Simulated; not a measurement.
Question: Method: scalar-relativistic Kohn-Sham, r2SCAN, spin-polarised, spherical densities, finite nucleus; open shells are filled with parallel spins first (spin-orbit coupling, left out, can overturn this in heavy ions); meta-GGA in the generalised Kohn-Sham scheme; Fermi nuclear charge, rms radius of each element as measured or else 0.836 A^(1/3) + 0.57 fm; computed with a radial shooting solver on a logarithmic mesh with Libxc functionals. Each species is in its NIST ground configuration. Rank Fr, Rn, Pa, Po, Bi, At, U, Tl, Ra, Pb, Th, Ac by radius at which the density is 0.001 e/bohr^3 (bohr), largest first.

Answer: Ac 5.58, Ra 5.55, Th 5.48, Pa 5.45, U 5.40, Fr 4.92, Pb 4.73, Bi 4.73, Po 4.71, At 4.64, Tl 4.59, Rn 4.55.

Time and hardware: 24 timed runs behind this took 0.26 to 0.47 s of wall time each (median 0.36 s), on one thread (processor not recorded).
